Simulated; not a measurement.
Exchange energies: the exact (Fock) value of the Kohn-Sham orbitals and density-functional approximations, as 100 (|E| - |E exact|)/|E exact|, negative where the magnitude is too small. Species: Se+ [Ar] 3d10 4s2 4p3; Eu [Xe] 4f7 6s2; Zn2+ [Ar] 3d10. Calculated with a radial shooting solver on a logarithmic mesh with Libxc functionals: non-relativistic Kohn-Sham, exchange-only LDA, spin-polarised, spherical densities, point nucleus. Every spin shell is full or empty, so the densities are truly spherical. Functionals are evaluated on that one density, not self-consistently.

[
 {"functional": "exact (hartree)", "Se+": "-85.0904", "Eu": "-230.132", "Zn2+": "-69.0283"},
 {"functional": "LDA", "Se+": "-5.58", "Eu": "-4.19", "Zn2+": "-5.74"},
 {"functional": "revPBE", "Se+": "-0.12", "Eu": "-0.12", "Zn2+": "+0.07"},
 {"functional": "RPBE", "Se+": "-0.05", "Eu": "-0.08", "Zn2+": "+0.16"},
 {"functional": "PW86", "Se+": "+0.16", "Eu": "-0.13", "Zn2+": "+0.41"},
 {"functional": "AM05", "Se+": "-5.10", "Eu": "-3.93", "Zn2+": "-5.19"},
 {"functional": "G96", "Se+": "+0.41", "Eu": "+0.56", "Zn2+": "+0.57"},
 {"functional": "APBE", "Se+": "+0.54", "Eu": "+0.44", "Zn2+": "+0.74"},
 {"functional": "TPSS", "Se+": "+0.01", "Eu": "-0.22", "Zn2+": "+0.25"},
 {"functional": "revTPSS", "Se+": "-0.71", "Eu": "-0.78", "Zn2+": "-0.49"},
 {"functional": "r2SCAN", "Se+": "+0.04", "Eu": "-0.04", "Zn2+": "+0.17"},
 {"functional": "MS2", "Se+": "-0.34", "Eu": "-0.50", "Zn2+": "-0.14"},
 {"functional": "Tao-Mo", "Se+": "-0.56", "Eu": "-0.69", "Zn2+": "-0.35"}
]

Run times: 3 timed runs behind this needed 0.19 to 0.3 s of wall time each, on one thread (processor not recorded).
